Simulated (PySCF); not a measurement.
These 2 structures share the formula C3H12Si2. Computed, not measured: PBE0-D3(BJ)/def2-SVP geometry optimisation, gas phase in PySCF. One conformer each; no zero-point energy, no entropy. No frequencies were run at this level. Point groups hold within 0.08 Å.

Question: Rank from lowest to highest electronic energy at this level (kcal/mol).
A. `[CH3:1][CH2:2][CH2:3][SiH2:4][SiH3:5]` with C1–C2–C3–Si4 180°, C2–C3–Si4–Si5 62°
B. `[CH3:1][CH:2]([CH3:3])[SiH2:4][SiH3:5]` with C1–C2–Si4–Si5 -67°

Answer: A (0.0), B (0.6).

Neighbours under 2.5 kcal/mol apart (CCC[SiH2][SiH3] and CC(C)[SiH2][SiH3]) can change places with a better method, another conformer or zero-point energy.

```csv
SMILES,E (Eh),E rel (kcal/mol),dipole (D),point group,"A, B, C (MHz)"
CCC[SiH2][SiH3],-699.86889,0.0,1.04,C1,"4979, 1286, 1098"
CC(C)[SiH2][SiH3],-699.86801,0.6,1.08,–,"3943, 1634, 1590"
```

How do the relative energies change in single points at PBE0/pcSseg-1 (no added dispersion term) on the same geometries?

```
           SMILES  PBE0-D3(BJ)/def2-SVP (kcal/mol)  PBE0/pcSseg-1 (kcal/mol)  shift
  CCC[SiH2][SiH3]                              0.0                       0.0    0.0
CC(C)[SiH2][SiH3]                              0.6                       1.3   +0.7
```

Each column counts from its own lowest isomer. The order is unchanged; the largest shift is 0.7 kcal/mol.

Wall-clock times with 17 atoms in the input: PBE0/pcSseg-1 NMR shielding (2 runs), 17 to 24 s each; PBE0-D3(BJ)/def2-SVP geometry optimisation (2 runs), 37 s to 1.7 min each. They ran on one thread of Intel Xeon Platinum 8259CL (where recorded). Each time covers all that its run computed. Some hosts were shared, so the times are rough.
